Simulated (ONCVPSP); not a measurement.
Building the ONCV potential for Cr (Z = 24) (PBE, scalar-relativistic).

ONCVPSP 4.0.1 was run on this input:

```
# ATOM AND REFERENCE CONFIGURATION
# atsym  z   nc   nv     iexc    psfile
  Cr 24.00    5    2        4      upf
#
#   n    l    f
    1    0    2.00
    2    0    2.00
    2    1    6.00
    3    0    2.00
    3    1    6.00
    3    2    5.50
    4    0    0.50
#
# PSEUDOPOTENTIAL AND OPTIMIZATION
# lmax
    2
#
#   l,   rc,      ep,       ncon, nbas, qcut
    0    2.05    0.00    3    8    3.50
    1    2.20    0.07    3    7    4.40
    2    1.50    0.00    3    8    9.90
#
# LOCAL POTENTIAL
# lloc, lpopt,  rc(5),   dvloc0
    4    5    1.50    0.00
#
# VANDERBILT-KLEINMAN-BYLANDER PROJECTORs
# l, nproj, debl
    0    2    1.70
    1    2    2.30
    2    2    3.50
#
# MODEL CORE CHARGE
# icmod, fcfact, rcfact
    3    4.25    1.45
#
# LOG DERIVATIVE ANALYSIS
# epsh1, epsh2, depsh
   -2.00    5.00    0.02
#
# OUTPUT GRID
# rlmax, drl
    6.00    0.01
#
# TEST CONFIGURATIONS
# ncnf
    4
# nvcnf
#   n    l    f
    2
    3    2    5.00
    4    0    1.00
#
    2
    3    2    5.00
    4    0    0.00
#
    2
    3    2    4.00
    4    0    0.00
#
    2
    3    2    5.00
    4    0    0.50
#
```

Command:

```bash
oncvpsp.x < Cr.dat > Cr.out
```

Resulting log (shortened: citation, most of the input echo, consistency checks and plot data are left out):

```
ONCVPSP  (Optimized Norm-Conservinng Vanderbilt PSeudopotential)
scalar-relativistic version 4.0.1

#   n    l    f        energy (Ha)
    1    0    2.00    -2.1607644E+02
    2    0    2.00    -2.4464566E+01
    2    1    6.00    -2.0553424E+01
    3    0    2.00    -2.6705711E+00
    3    1    6.00    -1.6232220E+00
    3    2    5.50    -7.1410860E-02
    4    0    0.50    -1.3645146E-01

Reference configufation results
  iterations    53
  all-electron total energy (Ha)   -1.05050141D+03

Begin loop to  construct optimized pseudo wave functions
and semi-local pseudopoentials for all angular momenta

   Wellstate for l =  0  n =  5
     eigenvalue =   1.5635
     asymptotic potential =   2.0635
     half-point radius =  3.2793

Calculating optimized projector #   1

 for l=   0

    Fraction of norm inside rc  0.119010
    Optimizing pswf for qcut=   3.49 a_B^-1,  ecut=   6.10 Ha
    Residual kinetic energy error=  4.47D-05 Ha

    Energy error per electron        Cutoff
         Ha          eV             Ha
         0.01000     0.27211        1.80
         0.00100     0.02721        3.25
         0.00010     0.00272        4.41
         0.00001     0.00027       40.63

Calculating optimized projector #   2

 for l=   0

    Fraction of norm inside rc  0.254053
    Optimizing pswf for qcut=   3.49 a_B^-1,  ecut=   6.10 Ha
    Residual kinetic energy error=  6.06D-03 Ha

    Energy error per electron        Cutoff
         Ha          eV             Ha
         0.01000     0.27211        5.73
         0.00100     0.02721        8.74
         0.00010     0.00272       67.39
         0.00001     0.00027       80.81

   Wellstate for l =  1  n =  4
     eigenvalue =   0.0700
     asymptotic potential =   0.5700
     half-point radius =  5.5306

   Wellstate for l =  1  n =  6
     eigenvalue =   2.3700
     asymptotic potential =   2.8700
     half-point radius =  4.2812

Calculating optimized projector #   1

 for l=   1

    Fraction of norm inside rc  0.122163
    Optimizing pswf for qcut=   4.41 a_B^-1,  ecut=   9.72 Ha
    Residual kinetic energy error=  7.31D-05 Ha

    Energy error per electron        Cutoff
         Ha          eV             Ha
         0.01000     0.27211        0.82
         0.00100     0.02721        5.41
         0.00010     0.00272        9.40
         0.00001     0.00027       36.56

Calculating optimized projector #   2

 for l=   1

    Fraction of norm inside rc  0.155940
    Optimizing pswf for qcut=   4.41 a_B^-1,  ecut=   9.72 Ha
    Residual kinetic energy error=  1.93D-02 Ha

    Energy error per electron        Cutoff
         Ha          eV             Ha
         0.01000     0.27211       11.20
         0.00100     0.02721       42.31
         0.00010     0.00272       75.34

   Wellstate for l =  2  n =  5
     eigenvalue =   3.4286
     asymptotic potential =   3.9286
     half-point radius =  2.7794

Calculating optimized projector #   1

 for l=   2

    Fraction of norm inside rc  0.582735
    Optimizing pswf for qcut=   9.89 a_B^-1,  ecut=  48.94 Ha
    Residual kinetic energy error=  4.13D-05 Ha

    Energy error per electron        Cutoff
         Ha          eV             Ha
         0.01000     0.27211       30.84
         0.00100     0.02721       37.45
         0.00010     0.00272       43.57

Calculating optimized projector #   2

 for l=   2

    Fraction of norm inside rc  0.150436
    Optimizing pswf for qcut=   9.89 a_B^-1,  ecut=  48.94 Ha
    Residual kinetic energy error=  5.70D-05 Ha

    Energy error per electron        Cutoff
         Ha          eV             Ha
         0.01000     0.27211       35.46
         0.00100     0.02721       42.05
         0.00010     0.00272       47.84
         0.00001     0.00027      121.12

Construct Vanderbilt / Kleinmman-Bylander projectors

B matrix Hermiticity error, ll=   0
   1   2    6.5847E-05

  Orthonormal projector coefficients  5.7388E+00  2.0095E+00

B matrix Hermiticity error, ll=   1
   1   2   -7.3315E-05

  Orthonormal projector coefficients -3.9090E+00  1.3953E+00

B matrix Hermiticity error, ll=   2
   1   2   -2.2218E-04

  Orthonormal projector coefficients -8.4736E+00 -2.2965E+00

Model core correction analysis
  based on d2Exc/dn_idn_j

d2excae - all-electron derivatives

   -2.005973D-02   -1.123460D-02
   -1.123068D-02   -3.419649D-02

d2excps - pseudofunction derivatives with no core correction

   -3.911236D-02   -1.248725D-02
   -1.248003D-02   -3.618350D-02

rms 2nd derivative error    9.618741E-03

rmatch, rhocmatch    1.5212    0.9330

Teter function model core charge with specified parameters

d2excps - pseudofunction derivatives with core correction

   -2.952904D-02   -1.081229D-02
   -1.081016D-02   -3.299394D-02

rms 2nd derivative error    4.781974E-03

Pseudoatom total energy   -9.820172

Diagnostic tests using Vanderbilt-Kleinman-Bylander pseudopotentials
  1 or more projectors used as specified by nproj input data

   l    rcore       rmatch      e in        delta e   norm test  slope test

   0   2.0515292   2.1138181  -0.1364515  -0.0000227   0.9998790   1.0002186
run_diag: lschvkbbe ERROR   2   1   0  60  1.56354855E+00  1.35719369E+00
   0   2.0515292   2.1138181   1.5635485  -0.2063549   0.2014816   0.2888013

   1   2.2042126   2.2711372   0.0700000  -0.0001732   1.0020171   1.0020171
run_diag: lschvkbbe ERROR   2   3   1  60  2.37000000E+00  2.08300000E+00
   1   2.2042126   2.2711372   2.3700000  -0.2870000   0.0106949   1.1176832

   2   1.5030821   1.5487190  -0.0714109  -0.0000293   1.0000097   0.9998775
   2   1.5030821   1.5487190   3.4285891  -0.0001294   1.0001558   1.0001558

 Testing for bound ghosts
   n   l    E NL Schr. Eq   E Basis Diag.   E Cutoff

       0                       -1.024179     82.12  WARNING - GHOST(-)
   1   0       -0.136474       -0.111162     82.12

       1                       -0.092198     45.08  WARNING - GHOST(-)
   2   1       -0.031559        0.026017     45.08

   3   2       -0.071440       -0.057722    152.32

 Testing for highly-localized positive-energy ghosts
       l    <radius>/rc     E Basis Diag.   E Cutoff

Test configuration 0

   n   l     f        eae           eps        diff
   1   0  2.0000 -216.07643918
   2   0  2.0000  -24.46456604
   2   1  6.0000  -20.55342358
   3   0  2.0000   -2.67057106
   3   1  6.0000   -1.62322196
   3   2  5.5000   -0.07141086   -0.07144012   -2.93D-05
   4   0  0.5000   -0.13645146   -0.13647414   -2.27D-05

    Total energies and differences
      AE_ref= -1.05050141D+03  AE_tst= -1.05050141D+03  dif=  0.00D+00
      PS_ref= -9.82017180D+00  PS_tst= -9.82017180D+00  dif= -3.52D-13
      PSP excitation error=  3.52D-13

Test configuration 1

   n   l     f        eae           eps        diff
   1   0  2.0000 -216.12151506
   2   0  2.0000  -24.51717551
   2   1  6.0000  -20.60530078
   3   0  2.0000   -2.71913842
   3   1  6.0000   -1.67000899
   3   2  5.0000   -0.10706025   -0.10834240   -1.28D-03
   4   0  1.0000   -0.14726729   -0.14623741    1.03D-03

    Total energies and differences
      AE_ref= -1.05050141D+03  AE_tst= -1.05052795D+03  dif= -2.65D-02
      PS_ref= -9.82017180D+00  PS_tst= -9.84635691D+00  dif= -2.62D-02
      PSP excitation error= -3.57D-04

Test configuration 2

   n   l     f        eae           eps        diff
   1   0  2.0000 -216.38041077
   2   0  2.0000  -24.76630002
   2   1  6.0000  -20.85527375
   3   0  2.0000   -2.97610283
   3   1  6.0000   -1.92842173
   3   2  5.0000   -0.36288425   -0.36462245   -1.74D-03

    Total energies and differences
      AE_ref= -1.05050141D+03  AE_tst= -1.05027432D+03  dif=  2.27D-01
      PS_ref= -9.82017180D+00  PS_tst= -9.59242854D+00  dif=  2.28D-01
      PSP excitation error= -6.54D-04

Test configuration 3

psatom: WARNING lschvkbb convergence error n,l,iter=   3   2   3
ea(ii),et,emin,emax -7.144012E-02 -7.858413E-02 -7.858413E-02 -7.858413E-02
run_config: WARNING for fully non-local PS atom, stg. 1
 WARNING no output for configuration 4

Test configuration 4

   n   l     f        eae           eps        diff
   1   0  2.0000 -216.24305911
   2   0  2.0000  -24.63423294
   2   1  6.0000  -20.72275161
   3   0  2.0000   -2.83996851
   3   1  6.0000   -1.79160434
   3   2  5.0000   -0.22805146   -0.22924870   -1.20D-03
   4   0  0.5000   -0.25222735   -0.25228870   -6.14D-05

    Total energies and differences
      AE_ref= -1.05050141D+03  AE_tst= -1.05042845D+03  dif=  7.30D-02
      PS_ref= -9.82017180D+00  PS_tst= -9.74715342D+00  dif=  7.30D-02
      PSP excitation error= -6.35D-05
```

Note: ghosts flagged at negative energy: s at -27.9 eV, p at -2.51 eV; no localised positive-energy state flagged. A true bound ghost makes a file unfit for plane-wave use.

The run took about 5.2 s on one core of a shared server CPU.
